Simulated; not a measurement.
At II, 84 electrons, occupied as [Hg] 6p4 (the NIST ground configuration).

Method: Dirac Kohn-Sham, PBEsol, spin-unpolarised, spherical densities, finite nucleus; open shells fill j = l - 1/2 first; Fermi nuclear charge, rms radius 5.5391 fm; computed with a radial shooting solver on a logarithmic mesh with Libxc functionals.

Energy parts (eV):
| part | energy |
|---|---|
| total | -623501.40 |
| kinetic | 734997.01 |
| electron-nucleus | -1584970.21 |
| Hartree | 237609.63 |
| exchange-correlation | -11137.84 |

Orbitals (lengths in bohr, moments of r in powers of bohr):
| orbital | occ. | eigenvalue (eV) | <1/r> | small-component weight |
|---|---|---|---|---|
| 1s1/2 | 2 | -95647.68 | 107.1 | 1.06e-01 |
| 2s1/2 | 2 | -17332.27 | 26.66 | 2.46e-02 |
| 2p1/2 | 2 | -16678.80 | 26.63 | 2.47e-02 |
| 2p3/2 | 4 | -14080.49 | 20.80 | 2.15e-02 |
| 3s1/2 | 2 | -4234.384 | 9.763 | 8.34e-03 |
| 3p1/2 | 2 | -3936.060 | 9.678 | 8.29e-03 |
| 3p3/2 | 4 | -3350.395 | 8.147 | 7.35e-03 |
| 3d3/2 | 4 | -2860.792 | 8.050 | 7.24e-03 |
| 3d5/2 | 6 | -2737.578 | 7.718 | 7.00e-03 |
| 4s1/2 | 2 | -1003.090 | 4.162 | 2.92e-03 |
| 4p1/2 | 2 | -871.8234 | 4.054 | 2.83e-03 |
| 4p3/2 | 4 | -725.4683 | 3.525 | 2.46e-03 |
| 4d3/2 | 4 | -511.7215 | 3.334 | 2.26e-03 |
| 4d5/2 | 6 | -484.4225 | 3.218 | 2.17e-03 |
| 4f5/2 | 6 | -205.7858 | 2.906 | 1.81e-03 |
| 4f7/2 | 8 | -199.2905 | 2.861 | 1.78e-03 |
| 5s1/2 | 2 | -194.0169 | 1.771 | 8.37e-04 |
| 5p1/2 | 2 | -147.0080 | 1.653 | 7.48e-04 |
| 5p3/2 | 4 | -117.1091 | 1.459 | 6.31e-04 |
| 5d3/2 | 4 | -50.1562 | 1.197 | 4.42e-04 |
| 5d5/2 | 6 | -46.2307 | 1.153 | 4.16e-04 |
| 6s1/2 | 2 | -27.4127 | 0.6737 | 1.55e-04 |
| 6p1/2 | 2 | -16.6795 | 0.5645 | 1.09e-04 |
| 6p3/2 | 2 | -13.3376 | 0.4925 | 8.42e-05 |

The highest occupied level is 6p3/2 at -13.338 eV. Summed over all electrons, <r^2> = 63.10 bohr^2, which gives a Langevin (diamagnetic) susceptibility term of -50 x 10^-6 cm^3/mol. The electron density at the nucleus is 3.499e+06 e/bohr^3. The density falls to 0.001 e/bohr^3 at r = 4.28 bohr.

Run time: the run behind this took 0.18 s of wall time on one thread (processor not recorded).
